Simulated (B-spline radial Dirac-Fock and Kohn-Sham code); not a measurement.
# Np⁸⁰⁺: scattering cross sections and density moments

System: neptunium as Np⁸⁰⁺, 1s2 2s2 2p6 3s2 3p1.

The run's input, task.json:

```json
{"items": [{
  "Z": 93,
  "q": 80,
  "cfg": [[1, 0, 2], [2, 0, 2], [2, 1, 6], [3, 0, 2], [3, 1, 1]],
  "A": 237,
  "rrms": 5.7436,
  "do": ["scatter"],
  "s": [0.0, 0.09, 0.11, 0.13, 0.15, 0.18, 0.22, 0.27, 0.32, 0.39, 0.46, 0.56, 0.67, 0.81, 0.98, 1.17, 1.41, 1.7, 2.05, 2.47, 2.97, 3.58, 4.3],
  "pz": [0, 0.1, 0.2, 0.3, 0.4, 0.5, 0.6, 0.8, 1.0, 1.2, 1.4, 1.6, 1.8, 2.0, 2.5, 3.0, 4.0, 5.0, 7.0, 10.0, 15.0, 20.0, 30.0, 40.0, 60.0, 100.0],
  "hv_scatter": [1000, 2000, 5000, 8047.8, 100000, 200000, 500000, 1000000]
}]}
```

Run with: `python xray_run.py task.json out`

Calculated with a radial finite-basis atomic code, using relativistic Hartree-Fock (Dirac-Fock) wave functions, averaged over the configuration.

* Sum of ⟨r⟩: 0.8479 bohr
* Sum of ⟨r²⟩: 0.09026 bohr²
* Sum of ⟨1/r⟩: 507.31 per bohr
* Langevin diamagnetic susceptibility: -0.0715 × 10⁻⁶ cm³/mol
* Lamb shielding (α²/3)Σ⟨1/r⟩: 9005 ppm

Coherent scattering is the Thomson cross section weighted by f₀², without anomalous dispersion; incoherent scattering is Klein-Nishina weighted by S. The Lamb formula is the non-relativistic shielding expression. Electron correlation is left out. A dash stands where the photon energy is too low for the approximation behind that column; near and below the binding energies the other columns are rough too.

```
hν (keV)  coherent (b)  incoherent (b)  incoherent per electron (b)
       1         112.4               –                            –
       2         112.3               –                            –
       5         111.5               –                            –
  8.0478         110.1               –                            –
     100         32.37           3.037                        0.234
     200         12.02           3.628                        0.279
     500         2.655           3.276                        0.252
    1000        0.7438           2.587                        0.199
```

Incoherent scattering overtakes coherent scattering between 200 and 500 keV.
